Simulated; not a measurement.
Exchange energies: the exact (Fock) value of the Kohn-Sham orbitals and density-functional approximations, as 100 (|E| - |E exact|)/|E exact|, negative where the magnitude is too small. Species: Cn [Rn] 5f14 6d10 7s2; Sn2+ [Kr] 4d10 5s2; Ga+ [Ar] 3d10 4s2; Ra+ [Rn] 7s1; Li+ [He]. Method: non-relativistic Kohn-Sham, exchange-only PBE, spin-polarised, spherical densities, point nucleus; computed with a radial shooting solver on a logarithmic mesh with Libxc functionals. Every spin shell is full or empty, so the densities are truly spherical. Functionals are evaluated on that one density, not self-consistently.

functional             Cn      Sn2+       Ga+       Ra+       Li+
exact (hartree)  -595.188  -158.219  -73.1345  -401.166  -1.63658
LDA                 -3.28     -4.85     -5.63     -3.69    -13.88
PBE                 -0.35     -0.41     -0.13     -0.38     -1.32
PBEsol              -1.59     -2.26     -2.39     -1.77     -5.74
revPBE              -0.29     -0.27     +0.08     -0.30     +0.15
RPBE                -0.26     -0.22     +0.16     -0.27     +0.41
PW91                +0.01     +0.01     +0.31     0.00     -1.01
OPTX                +2.25     +1.25     +1.00     +1.95     -0.05
AM05                -3.14     -4.51     -5.12     -3.51    -10.64
SOGGA               -1.60     -2.27     -2.41     -1.78     -5.96
G96                 +0.45     +0.36     +0.58     +0.43     +0.19
APBE                +0.15     +0.32     +0.76     +0.19     +0.29
revTPSS             -0.90     -0.91     -0.50     -0.94     +0.33
SCAN                -0.06     +0.18     +0.43     +0.01     +0.40
MVS                 0.00     +0.08     +0.19     +0.03     +0.44

Timing: 5 timed runs behind this took 0.06 to 0.31 s of wall time each (median 0.17 s), on one thread (processor not recorded).
